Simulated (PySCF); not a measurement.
PySCF input (PW6B95/def2-TZVPD):

```python
from pyscf import gto, scf, dft

mol = gto.M(
    atom='''
    Al   -0.01661298   -0.05401207   -0.05441973
    H     0.61015758    0.25512337    1.46491578
    H    -0.05068770    1.56382298    0.36775930
    H    -0.34350110   -1.11678946   -1.12521856
    ''',
    basis='def2-tzvpd',
    charge=1,
    spin=1,
    verbose=4,
)

mf = dft.UKS(mol, xc='pw6b95').density_fit(auxbasis='def2-universal-jkfit')
mf.grids.level = 3
mf.conv_tol = 1e-9
mf.max_cycle = 100
mf.max_memory = 1500
mf.kernel()
if not mf.converged:
    mf = mf.newton()
    mf.kernel(mf.make_rdm1())
for _ in range(2):
    mo, _, stable, _ = mf.stability(return_status=True)
    if stable:
        break
    mf.kernel(mf.make_rdm1(mo, mf.mo_occ))
mf.analyze()
```

Output (the SCF converged, but the stability analysis did not report this UKS solution of AlH3+ as stable, so it may not be the lowest one):

```
PySCF version 2.14.0

[INPUT] verbose = 4
[INPUT] num. atoms = 4
[INPUT] num. electrons = 15
[INPUT] charge = 1
[INPUT] spin (= nelec alpha-beta = 2S) = 1
[INPUT] symmetry False subgroup None
[INPUT] Mole.unit = angstrom
[INPUT] Symbol           X                Y                Z      unit          X                Y                Z       unit  Magmom
[INPUT]  1 Al    -0.016612980000  -0.054012070000  -0.054419730000 AA   -0.031393982313  -0.102068019721  -0.102838385473 Bohr   0.0
[INPUT]  2 H      0.610157580000   0.255123370000   1.464915780000 AA    1.153030719027   0.482113297276   2.768289619754 Bohr   0.0
[INPUT]  3 H     -0.050687700000   1.563822980000   0.367759300000 AA   -0.095785870884   2.955197139501   0.694964356762 Bohr   0.0
[INPUT]  4 H     -0.343501100000  -1.116789460000  -1.125218560000 AA   -0.649123002487  -2.110426218201  -2.126354908677 Bohr   0.0

nuclear repulsion = 13.3158335396058
number of shells = 30
number of NR pGTOs = 102
number of NR cGTOs = 70
basis = def2-tzvpd
ecp = {}

******** <class 'pyscf.df.df_jk.DFUKS'> ********
method = DFUKS
initial guess = minao
damping factor = 0
level_shift factor = 0
DIIS = <class 'pyscf.scf.diis.CDIIS'>
diis_start_cycle = 1
diis_space = 8
diis_damp = 0
SCF conv_tol = 1e-09
SCF conv_tol_grad = None
SCF max_cycles = 100
direct_scf = False
number electrons alpha = 8  beta = 7
XC library pyscf.dft.libxc version 7.1.2
    S. Lehtola, C. Steigemann, M. J. T. Oliveira, and M. A. L. Marques,  SoftwareX 7, 1–5 (2018)
XC functionals = pw6b95
    Y. Zhao and D. G. Truhlar,  J. Phys. Chem. A 109, 5656 (2005)
radial grids:
    Treutler-Ahlrichs [JCP 102, 346 (1995); DOI:10.1063/1.469408] (M4) radial grids

becke partition: Becke, JCP 88, 2547 (1988); DOI:10.1063/1.454033
pruning grids: <function nwchem_prune>
grids dens level: 3
symmetrized grids: False
atomic radii adjust function: <function treutler_atomic_radii_adjust>
small_rho_cutoff = 0
Set gradient conv threshold to 3.16228e-05
tot grids = 48608
******** <class 'pyscf.df.df.DF'> ********
auxbasis = def2-universal-jkfit
init E= -244.149211075123
  alpha nocc = 8  HOMO = -0.248583981915546  LUMO = -0.084481989440949
  beta  nocc = 7  HOMO = -0.363355052582888  LUMO = -0.248583981915544

WARN: HOMO -0.248583981915546 >= LUMO -0.248583981915544

cycle= 1 E= -244.0287161091  delta_E= 0.12  |g|= 0.143  |ddm|= 0.915
[...]
  beta  nocc = 7  HOMO = -0.598067979249819  LUMO = -0.415972114731263
  HOMO = -0.573041805417  LUMO = -0.415972114731  gap/eV = 4.27408
Extra cycle  E= -244.050519379464  delta_E= -5.27e-10  |g|= 0.000279  |ddm|= 0.000484
converged SCF energy = -244.050519379464  <S^2> = 0.75893223  2S+1 = 2.0089124
**** SCF Summaries ****
Total Energy =                        -244.050519379464248
Nuclear Repulsion Energy =              13.315833539605793
One-electron Energy =                 -360.503045393608829
Two-electron Energy =                  103.136692474538805
Two-electron Coulomb Energy =          122.814642601346648
DFT Exchange-Correlation Energy =      -19.677950126807847
HOMO-LUMO gap [eV] =                     4.274083985298378
**** MO energy ****
                             alpha | beta                alpha | beta
MO #1   energy= -56.6337670360193  | -56.6330650053112  occ= 1 | 1
MO #2   energy= -4.52044634633307  | -4.51970437676258  occ= 1 | 1
MO #3   energy= -3.05397983097892  | -3.0536076020825   occ= 1 | 1
MO #4   energy= -3.05288837762597  | -3.04886719783062  occ= 1 | 1
MO #5   energy= -3.04328000248794  | -3.04330287153997  occ= 1 | 1
MO #6   energy= -0.746256306242621 | -0.693991414483122 occ= 1 | 1
MO #7   energy= -0.613885209195068 | -0.598067979249819 occ= 1 | 1
MO #8   energy= -0.573041805417249 | -0.415972114731263 occ= 1 | 0
MO #9   energy= -0.301233674273684 | -0.296941468789953 occ= 0 | 0
MO #10  energy= -0.259595936842784 | -0.245251460500217 occ= 0 | 0
MO #11  energy= -0.223471242264724 | -0.201920694554522 occ= 0 | 0
MO #12  energy= -0.146386744360491 | -0.141831141353038 occ= 0 | 0
MO #13  energy= -0.121281219346347 | -0.117284268981196 occ= 0 | 0
MO #14  energy= -0.113875773983729 | -0.105405728776574 occ= 0 | 0
MO #15  energy= -0.106541966179783 | -0.098684365399618 occ= 0 | 0
MO #16  energy= -0.0844639478769   | -0.0805115777127003 occ= 0 | 0
MO #17  energy= -0.0696339393710375 | -0.056793535797226 occ= 0 | 0
MO #18  energy= -0.0326392228893566 | -0.0278235118066724 occ= 0 | 0
MO #19  energy= -0.0323362332844184 | -0.0251889858260226 occ= 0 | 0
MO #20  energy= -0.00158080931080717 | 0.00168166138624576 occ= 0 | 0
MO #21  energy= 0.00724029944694381 | 0.00416302035287958 occ= 0 | 0
MO #22  energy= 0.0173118535447558 | 0.023415874944331  occ= 0 | 0
MO #23  energy= 0.0241988275564228 | 0.0276314332753158 occ= 0 | 0
MO #24  energy= 0.0295808424675261 | 0.0363966670090492 occ= 0 | 0
MO #25  energy= 0.0303918983621492 | 0.0385705750963942 occ= 0 | 0
MO #26  energy= 0.0361342508999182 | 0.0466280499100424 occ= 0 | 0
MO #27  energy= 0.0655440299411847 | 0.0690615462819153 occ= 0 | 0
MO #28  energy= 0.0812007186001877 | 0.0875508161366627 occ= 0 | 0
MO #29  energy= 0.0835936491503766 | 0.0903960108562248 occ= 0 | 0
MO #30  energy= 0.135730595208024  | 0.144189013446359  occ= 0 | 0
MO #31  energy= 0.186409386000953  | 0.190870562607183  occ= 0 | 0
MO #32  energy= 0.191403701003066  | 0.193558796037418  occ= 0 | 0
MO #33  energy= 0.196909113472303  | 0.200437265596657  occ= 0 | 0
MO #34  energy= 0.223357411839267  | 0.230812590394626  occ= 0 | 0
MO #35  energy= 0.230853700423084  | 0.248138888129443  occ= 0 | 0
MO #36  energy= 0.28167381296139   | 0.286694552299441  occ= 0 | 0
MO #37  energy= 0.29681209894585   | 0.319002449191975  occ= 0 | 0
MO #38  energy= 0.336240565289412  | 0.346561107454136  occ= 0 | 0
MO #39  energy= 0.373263956529897  | 0.388078598926162  occ= 0 | 0
MO #40  energy= 0.504110559712979  | 0.514158627647019  occ= 0 | 0
MO #41  energy= 0.529890471075543  | 0.540455498615037  occ= 0 | 0
MO #42  energy= 0.535221626349694  | 0.545953579895156  occ= 0 | 0
MO #43  energy= 0.553345620945676  | 0.560463840032501  occ= 0 | 0
MO #44  energy= 0.571923055561667  | 0.576265948844032  occ= 0 | 0
MO #45  energy= 0.586126605804646  | 0.595469254270462  occ= 0 | 0
MO #46  energy= 0.610117062619178  | 0.612795604530803  occ= 0 | 0
MO #47  energy= 0.611351635687905  | 0.617059510885277  occ= 0 | 0
MO #48  energy= 0.614034611975515  | 0.62447820943243   occ= 0 | 0
MO #49  energy= 0.644379915794568  | 0.65563924566775   occ= 0 | 0
MO #50  energy= 0.754842282996005  | 0.770541525430261  occ= 0 | 0
MO #51  energy= 0.774965578907187  | 0.781138838463701  occ= 0 | 0
MO #52  energy= 1.41708188345479   | 1.4668589417191    occ= 0 | 0
MO #53  energy= 1.43852202194924   | 1.47113680463692   occ= 0 | 0
MO #54  energy= 1.44018700236665   | 1.49066393083134   occ= 0 | 0
MO #55  energy= 1.52992445739952   | 1.53022341282014   occ= 0 | 0
MO #56  energy= 1.63028784843317   | 1.64911530500062   occ= 0 | 0
MO #57  energy= 1.63868151905046   | 1.66444280595682   occ= 0 | 0
MO #58  energy= 1.67371484689444   | 1.69386456249298   occ= 0 | 0
MO #59  energy= 1.71555374264028   | 1.75223912371597   occ= 0 | 0
MO #60  energy= 1.78000064281572   | 1.79625275846653   occ= 0 | 0
MO #61  energy= 1.96212550758022   | 1.97331160237685   occ= 0 | 0
MO #62  energy= 2.16467539584095   | 2.19229050237494   occ= 0 | 0
MO #63  energy= 2.32231548157727   | 2.35953251700308   occ= 0 | 0
MO #64  energy= 2.47673360052458   | 2.50360263804399   occ= 0 | 0
MO #65  energy= 2.51556042277166   | 2.57321908352357   occ= 0 | 0
MO #66  energy= 2.68690832804555   | 2.69741824050609   occ= 0 | 0
MO #67  energy= 6.9820128756865    | 6.98583465488821   occ= 0 | 0
MO #68  energy= 8.87134614409155   | 8.87239504225259   occ= 0 | 0
MO #69  energy= 9.07642259457639   | 9.08330055665773   occ= 0 | 0
MO #70  energy= 9.18648262472119   | 9.18719562325907   occ= 0 | 0

To work with the spin densities directly, `use mulliken_meta_spin()` only printing them here.

 ** Mulliken spin pop alpha/beta on meta-lowdin orthogonal AOs **
 ** Mulliken Spin Density (per AO)  **
spin_pop of  0 Al 1s       -0.00000
spin_pop of  0 Al 2s       -0.00001
spin_pop of  0 Al 3s       -0.02805
spin_pop of  0 Al 4s        0.00068
spin_pop of  0 Al 5s        0.00004
spin_pop of  0 Al 6s       -0.00000
spin_pop of  0 Al 2px       0.00000
spin_pop of  0 Al 2py       0.00001
spin_pop of  0 Al 2pz       0.00001
spin_pop of  0 Al 3px       0.03268
spin_pop of  0 Al 3py       0.11938
spin_pop of  0 Al 3pz       0.07955
spin_pop of  0 Al 4px       0.00101
spin_pop of  0 Al 4py       0.00400
spin_pop of  0 Al 4pz       0.00282
spin_pop of  0 Al 5px       0.00016
spin_pop of  0 Al 5py       0.00063
spin_pop of  0 Al 5pz       0.00045
spin_pop of  0 Al 6px       0.00000
spin_pop of  0 Al 6py       0.00000
spin_pop of  0 Al 6pz       0.00000
spin_pop of  0 Al 3dxy      0.00003
spin_pop of  0 Al 3dyz     -0.00077
spin_pop of  0 Al 3dz^2     0.00462
spin_pop of  0 Al 3dxz      0.00156
spin_pop of  0 Al 3dx2-y2    0.00317
spin_pop of  0 Al 4dxy      0.00000
spin_pop of  0 Al 4dyz     -0.00001
spin_pop of  0 Al 4dz^2     0.00024
spin_pop of  0 Al 4dxz      0.00007
spin_pop of  0 Al 4dx2-y2    0.00016
[...]
```
